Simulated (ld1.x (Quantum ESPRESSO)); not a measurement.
Scattering properties, PAW potential for Ce

ld1.x (Quantum ESPRESSO) 7.5 input, shortened:

```
&input
   title='Ce', zed=58., rel=2, dft='PBE', iswitch=3,
   config='[Xe] 4f1 5d1 6s1 6p1', rel_dist='average'
 /
 &inputp
   pseudotype=3, lpaw=.true., tm=.true., lloc=-1, rcloc=1.65,
   nlcc=.true., rcore=1.65,
   which_augfun='PSQ', rmatch_augfun_nc=.true.
 /
8
5S  1  0   2.00   0.00  1.95  2.20  0.0
6S  2  0   1.00   0.00  1.95  2.20  0.0
5P  2  1   6.00   0.00  2.70  3.15  0.0
6P  3  1   1.00   0.00  2.70  3.15  0.0
5D  3  2   1.00   0.00  3.20  4.45  0.0
5D  3  2   0.00   0.15  3.20  4.45  0.0
4F  4  3   1.00   0.00  1.40  1.95  0.0
4F  4  3   0.00   1.95  1.40  1.95  0.0
 &test
   configts(1)='4f1 5s2 5p6 5d1 6s1 6p1'
 /
```

Open shells are filled in proportion to 2j + 1 (rel_dist='average').

The phase is arctan(r·u′/u) with u = r·R(r), unwrapped; energies in Ry, scanned from -5 to 5 Ry. A pole is an energy at which the radial function vanishes at the test radius. The pseudo phase is shifted by a multiple of π to meet the all-electron one at the reference energy, and phase errors are pseudo minus all-electron; the curves can meet again beyond the range given. Levels narrower than the energy grid can be missing from the lists of poles.

| channel | radius (bohr) | reference energy (Ry) | poles, all-electron | poles, pseudo | unbroken range about the reference energy with phases within 0.05 rad | phase error 1 Ry above the reference energy (rad) |
| --- | --- | --- | --- | --- | --- | --- |
| s | 4.87 | -0.32 | 0.06, 2.50 | 0.06, 2.52 | below 0.7 | -0.023 |
| p1/2 | 4.87 | -0.15 | 0.50, 3.06 | -1.54, 0.44, 2.12 | -1.5 to 0.7 | -0.105 |
| p3/2 | 4.87 | -0.13 | 0.58, 3.21 | 0.51, 2.11 | -1.6 to 0.7 | -0.090 |
| d3/2 | 4.87 | -0.30 | -0.22, 1.51, 4.35 | -0.19, 0.48, 4.82 | -0.3 to -0.3 | -0.809 |
| d5/2 | 4.87 | -0.28 | -0.20, 1.53, 4.39 | -0.23, 0.48, 4.82 | -0.3 to -0.3 | -0.824 |
| f5/2 | 4.87 | -0.49 | 1.12, 3.12 | 1.12, 3.13 | below 4.2 | +0.005 |
| f7/2 | 4.87 | -0.47 | 1.12, 3.12 | 1.12, 3.14 | below 4.2 | +0.005 |

The ghost test of this file was not conclusive.

Phases in the p3/2 channel:

```tsv
E (Ry)	all-electron	pseudo
-5.00	1.476	1.476
-4.74	1.473	1.473
-4.48	1.470	1.470
-4.22	1.467	1.467
-3.96	1.463	1.463
-3.70	1.459	1.459
-3.44	1.454	1.454
-3.18	1.449	1.449
-2.92	1.443	1.443
-2.66	1.436	1.436
-2.40	1.427	1.428
-2.14	1.417	1.417
-1.88	1.400	1.401
-1.62	1.401	1.424
-1.36	1.373	1.369
-1.10	1.342	1.339
-0.84	1.292	1.289
-0.58	1.196	1.192
-0.32	0.912	0.909
-0.06	-0.520	-0.523
0.20	-1.340	-1.352
0.46	-1.523	-1.546
0.72	-1.615	-1.665
0.98	-1.691	-1.850
1.24	-1.792	-3.325
1.50	-2.030	-4.486
1.76	-3.271	-4.632
2.02	-4.330	-4.696
2.28	-4.534	-4.739
2.54	-4.615	-4.779
2.80	-4.662	-4.822
3.06	-4.696	-4.883
3.32	-4.724	-4.994
3.58	-4.750	-5.317
3.84	-4.780	-6.720
4.10	-4.817	-7.466
4.36	-4.876	-7.642
4.62	-5.004	-7.717
4.88	-5.557	-7.759
```

Time and hardware: the run behind this took 2.6 s (wall time) on one thread (processor not recorded).
